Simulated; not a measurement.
Polarisability of the magnesium ion Mg3+, [He] 2s2 2p5, at imaginary frequency. All-electron calculation, scalar-relativistic Kohn-Sham, LB94 model potential, spin-polarised, spherical densities, finite nucleus; open shells are filled with parallel spins first; Fermi nuclear charge, rms radius 3.057 fm. Program: a radial shooting solver on a logarithmic mesh with Libxc functionals. Response by self-consistent Sternheimer equations with the Hartree and adiabatic LDA kernel, the relativistic mass of each level held fixed and spin-orbit coupling left out.

w (hartree),alpha1(iw) (bohr^3)
0.00266,0.3574
0.0143,0.3574
0.0360,0.3574
0.0697,0.3572
0.118,0.3567
0.186,0.3555
0.280,0.3532
0.413,0.3485
0.605,0.3397
0.892,0.3234
1.35,0.2949
2.12,0.2470
3.59,0.1728
6.94,0.08366
17.5,0.01991

Static values: alpha1 = 0.3574 bohr^3 (0.05297 angstrom^3; uncoupled 0.4221). C6 = 0.3300, triple-dipole C9 = 0.08321 atomic units. One-pole (London) frequency 4 C6 / (3 alpha1^2) = 3.444 hartree, against 3.949 for minus the highest occupied eigenvalue.

Time and hardware: the calculation behind this took 0.26 s (wall time) on one thread (processor not recorded).
